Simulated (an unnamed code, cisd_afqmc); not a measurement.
Species: SF$_{4}$, charge 0, singlet. SF4 (tetrafluoro-λ4-sulfane, SMILES FS(F)(F)F).
B3LYP-D3(BJ)/def2-TZVP minimum from the unnamed code:
```
S
F 1 1.5655
F 1 1.5655 2 101.07
F 1 1.6678 2 87.81 3 -87.34
F 1 1.6678 2 87.81 4 174.68
```
Charge 0, spin multiplicity 1.

Property: enthalpy of formation at 298 K (by atomisation, with harmonic B3LYP-D3(BJ) thermal terms and the atoms' measured values of the G2/97 table; no spin-orbit terms), in kJ/mol. UHF or UKS for unpaired electrons; spin-orbit terms are left out. Cores are frozen in correlated methods. Rows without X2C or -DK are non-relativistic. The Monte Carlo rows (phaseless AFQMC, CISD trial, step 0.005/hartree) carry one-sigma bars that omit the constraint's bias. Outlying blocks are dropped, and bars are widened where a walk drifts. Over all cases where full CI ran beside it in this data, AFQMC minus full CI had a median of +0.1 mEh and passed +0.4 mEh in a tenth of the cases. CBS(X,Y): correlation extrapolated as X^-3, Hartree-Fock from the larger set (Q,5: extrapolated as (X+1)exp(-9√X)). A bracket is a step between two methods taken in the basis named. The functionals are non-relativistic, so their misses hold any scalar relativity. Double hybrids freeze cores in their MP2 part. '+ core + X2C': CCSD(T) terms for core correlation (cc-pwCVTZ, 1s frozen past Ne) and scalar relativity (cc-pVTZ-DK).

Measured: -182.4 kcal/mol, -763.2 kJ/mol (CRC Handbook, as tabulated in the package chemicals); atomic spin-orbit terms, which the calculations lack, would raise the computed values.

```json
[
 {"level": "B2PLYP/def2-TZVPD", "program": "unnamed code", "enthalpy of formation at 298 K (kJ/mol)": "-745.0", "error against that value": "18.2"},
 {"level": "MP2/cc-pV(T+d)Z", "program": "unnamed code", "enthalpy of formation at 298 K (kJ/mol)": "-806.8", "error against that value": "-43.6"},
 {"level": "MP2/cc-pV(Q+d)Z", "program": "unnamed code", "enthalpy of formation at 298 K (kJ/mol)": "-869.2", "error against that value": "-106.0"},
 {"level": "CCSD(T)/cc-pV(D+d)Z", "program": "unnamed code", "enthalpy of formation at 298 K (kJ/mol)": "-457.9", "error against that value": "305.3"},
 {"level": "AFQMC/CISD/cc-pV(T+d)Z", "program": "cisd_afqmc", "enthalpy of formation at 298 K (kJ/mol)": "-687.3 ± 1.2", "error against that value": "75.9"},
 {"level": "CCSD(T)/CBS(cc-pV(Q+d)Z,cc-pV(5+d)Z) + [AFQMC/CISD - CCSD(T)]/cc-pV(T+d)Z + core + X2C", "program": "unnamed code + cisd_afqmc", "enthalpy of formation at 298 K (kJ/mol)": "-790.5 ± 1.2", "error against that value": "-27.3"},
 {"level": "CCSD(T)/CBS(cc-pV(Q+d)Z,cc-pV(5+d)Z) + [CCSDT(Q) - CCSD(T)]/cc-pV(D+d)Z + core + X2C", "program": "unnamed code", "enthalpy of formation at 298 K (kJ/mol)": "-790.5", "error against that value": "-27.3"}
]
```

The highest level lies far from the tabulated value, which was not checked at its source: another state or conformer, missing terms or a fault of the table are possible.
